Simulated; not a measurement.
Values are calculated unless marked as measured or tabulated.
Ar8+, configuration 1s1 2s2 2p6 3p1 (not the ground configuration). Code: a radial shooting solver on a logarithmic mesh with Libxc functionals. Model: scalar-relativistic Kohn-Sham, r2SCAN, spin-polarised, spherical densities, finite nucleus; open shells are filled with parallel spins first; meta-GGA in the generalised Kohn-Sham scheme; Fermi nuclear charge, rms radius 3.4274 fm.

Normalised radial functions P(r) = r R(r), r in bohr:

r          1s up    2s up  2s down
0.006176  0.8556   0.2539   0.2546
0.008711  1.1496   0.3406   0.3416
0.01219   1.5066   0.4448   0.4463
0.0172    1.9362   0.5678   0.5699
0.02406   2.3875   0.6906   0.6939
0.03394   2.8111   0.7891   0.7946
0.0475    3.0747   0.8072   0.8166
0.067     3.0486   0.6707   0.6866
0.09375   2.6374   0.3144   0.3374
0.1322    1.8709  -0.2957  -0.2663
0.1851    1.0291  -1.0102  -0.9806
0.261     0.3868  -1.5691  -1.5506
0.3682    0.0867  -1.6386  -1.6380
0.5152    0.0101  -1.1945  -1.2067
0.7268    0.0004  -0.5610  -0.5722
1.017     0.0000  -0.1566  -0.1591
1.435     0.0000  -0.0208  -0.0200
2.007     0.0000  -0.0010  -0.0010
2.832     0.0000  0.0000  0.0000

1s up: eigenvalue -3538.3 eV, 0 radial nodes, <r> = 0.0840 bohr, 90 % of the charge inside 0.150 bohr. 2s up: eigenvalue -512.29 eV, 1 radial node at r = 0.114 bohr, <r> = 0.390 bohr, 90 % of the charge inside 0.605 bohr. 2s down: eigenvalue -506.38 eV, 1 radial node at r = 0.115 bohr, <r> = 0.393 bohr, 90 % of the charge inside 0.610 bohr.

Timing: the run behind this needed 0.18 s on one thread (processor not recorded).
